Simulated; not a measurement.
Calculated with an electronic-structure code (gas phase, PBE0-D4/def2-TZVP geometries, no zero-point term in ΔE). CCSD(T)/CBS adds triple-zeta CCSD(T) − MP2 to the extrapolated MP2 energy (def2 sets, frozen cores). Functionals use def2-TZVPP. B3LYP here is the variant with VWN-RPA as its local correlation; programs differ in this. For Ge outer-core shells are correlated without core-valence functions, which leaves a few kJ/mol of doubt a bond. Scalar relativity is left out up to krypton. Each species was taken in one conformer, which may not be the lowest.

Consider the redistribution: `[CH3][GeH]([NH2])[CH]=O` + `N[Si](N)(F)F` → `[NH2][GeH2][CH]=O` + `CN[Si](N)(F)F`.

```csv
level,ΔE (kJ/mol),difference from CCSD(T)/CBS
PBE-D4,74.6,-7.1
r2SCAN-D4,79.6,-2.1
PBE0-D4,75.7,-6.0
B3LYP-D4,73.7,-8.0
ωB97X-V,74.4,-7.3
ωB97M-V,78.1,-3.6
B2PLYP,78.0,-3.7
PBE,74.2,-7.5
r2SCAN,79.5,-2.2
PBE0,75.3,-6.4
B3LYP,73.1,-8.6
HF/def2-TZVPP,70.9,-10.8
MP2/def2-TZVPP,87.3,5.6
SCS-MP2/def2-TZVPP,81.2,-0.5
CCSD/def2-TZVPP,80.1,-1.6
CCSD(T)/def2-TZVPP,81.2,-0.5
HF/def2-QZVPP,69.9,-11.8
MP2/def2-QZVPP,87.2,5.5
SCS-MP2/def2-QZVPP,81.3,-0.4
HF/CBS(def2),69.8,-11.9
MP2/CBS(def2),87.8,6.1
CCSD/CBS(def2),80.6,-1.1
CCSD(T)/CBS,81.7,0
```

Largest T1 diagnostic among the species: 0.013.

In def2-TZVPP, CCSD(T) changes the Hartree–Fock value by +10.3 kJ/mol (the triples alone add +1.1 kJ/mol) and MP2 changes it by +16.4 kJ/mol.

CCSD(T)/CBS has its own doubt, a few kJ/mol and more with outer-core shells, so smaller differences from it don't rank the levels.

Wall-clock times of runs on species here (9 to 12 atoms): PBE-D4/def2-TZVPP single point (4 runs), 1.9 to 11 s each; B3LYP-D4/def2-TZVPP single point (4 runs), 3.2 to 19 s each; MP2/def2-QZVPP single point (4 runs), 16 to 72 s each; PBE0-D4/def2-TZVP vibrational analysis, 6.4 min. They ran on 4 threads of various AMD EPYC, Arm Neoverse and Intel Xeon processors. The hosts were shared with other jobs. The program was a development build.
